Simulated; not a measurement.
Reactions of C₃H₆IN (`C=C(I)NC`).

Computed with an electronic-structure code on PBE0-D4/def2-TZVP structures; ΔE is electronic, products minus reactants. CBS: MP2 limit from def2 TZ/QZ plus the TZ coupled-cluster correction, frozen cores. This one scheme is used for every species. def2 core potentials past Kr. For Br, Ga, I outer-core shells are correlated without core-valence functions, which leaves a few kJ/mol of doubt a bond. Scalar relativity is left out up to krypton. Each species was taken in one conformer, which may not be the lowest.

(1) Order these by ΔE at CCSD(T)/CBS, lowest first. (Estimate.)
A. `C=C(I)NC` + H₂O → `C=C(O)NC` + HI
B. `C=C(I)NC` + NH₃ → `C=C(N)I` + CH₃NH₂
C. `C=C(I)NC` + `[OH][Ga]([SH])[Br]` → `C[O][Ga]([SH])[Br]` + `C=C(N)I`

Largest T1 diagnostic: 0.012, for `C[O][Ga]([SH])[Br]`.

Answers

(1) A (+10.8 kJ/mol), B (+24.0 kJ/mol), C (+32.8 kJ/mol).

Wall-clock times of runs on species here: PBE0-D4/def2-TZVP vibrational analysis (8 runs), 0.8 s to 3.7 min each. They ran on 2 to 4 threads of various AMD EPYC, Arm Neoverse and Intel Xeon processors (where recorded), plus one NVIDIA H100 GPU for one of the runs. Some shared hosts and GPUs; development build.
